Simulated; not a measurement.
Total energies of C2H6Cl2HfSe2, SMILES `C[Se][Hf]([Cl])([Cl])[Se]C`.

```xyz
13

C    -2.1710   -1.0674    0.5190
Se   -1.8305    0.8360    0.1329
Hf    0.0100    0.4721   -1.5819
Cl    0.7394    2.5996   -2.1933
Cl   -0.7008   -0.9671   -3.2720
Se    1.8275   -0.7817   -0.3233
C     2.1610    0.6017    1.0418
H    -1.2546   -1.5480    0.8551
H    -2.9165   -1.0863    1.3116
H    -2.5635   -1.5633   -0.3658
H     2.5938    1.4848    0.5780
H     2.8712    0.1689    1.7434
H     1.2341    0.8506    1.5544
```

Charge 0, multiplicity 1. Correlated methods include outer-core shells of Hf, Se, which these sets cover unevenly. Scalar relativity is left out up to krypton. Hf: def2 effective core potential. The geometry is a stationary point of PBE0-D4/def2-TZVP. It is one conformer, not always the lowest. Basis def2-TZVPP.

RPA on PBE orbitals: Hartree–Fock energy of these orbitals -5845.61371 Eh, correlation -2.50667 Eh (frozen core).

| functional | energy without D4 (Eh) | D4 term (kJ/mol) |
| --- | --- | --- |
| PBE | -5850.48407 | -45.2 |
| revPBE | -5851.12921 | -100.2 |
| r2SCAN | -5851.57239 | -11.7 |
| B97M-V | -5850.57567 | – |
| B3LYP | -5851.79303 | -73.2 |
| BHLYP | -5851.48940 | -69.4 |
| CAM-B3LYP | -5851.84934 | -42.9 |
| LC-ωPBE | -5850.72349 | – |
| ωB97X-V | -5851.04830 | – |
| PBE-QIDH | -5849.80966 | – |

(1) Give the same for LDA (SPW92), BLYP, PBE0, r2SCANh, r2SCAN0, HSE06 (plane-wave form), ωB97M-V, B2PLYP. (Estimate.)

B3LYP takes the VWN-RPA correlation (the form of Gaussian; ORCA's B3LYP/G). HSE06 is the plane-wave form, built on full-range PBE exchange. The double hybrids freeze the cores in their second-order part.

Results:

(1) The calculation gave: 
```
             functional  energy without D4 (Eh)  D4 term (kJ/mol)
            LDA (SPW92)             -5840.99141                 –
                   BLYP             -5851.66499             -91.5
                   PBE0             -5850.69339             -40.2
                r2SCANh             -5851.54198             -13.0
                r2SCAN0             -5851.49887             -14.5
HSE06 (plane-wave form)             -5850.67823             -38.6
                ωB97M-V             -5851.23303                 –
                 B2PLYP             -5850.48136                 –
```

LC-ωPBE has ω = 0.4 bohr⁻¹.

Wall-clock times of runs on this molecule (13 atoms): PBE0-D4/def2-TZVPP single point, 4.9 s; wB97X-V/def2-TZVPP single point, 4.9 s; LC-wPBE/def2-TZVPP single point, 5.5 s; wB97M-V/def2-TZVPP single point, 11 s; PBE0-D4/def2-TZVP relaxation, 99 s; PBE0-D4/def2-TZVP vibrational analysis, 2.3 min. They ran on one NVIDIA H100 GPU, with 4 threads of AMD EPYC 7R13. The hosts and some GPUs were shared with other jobs. The program was a development build.
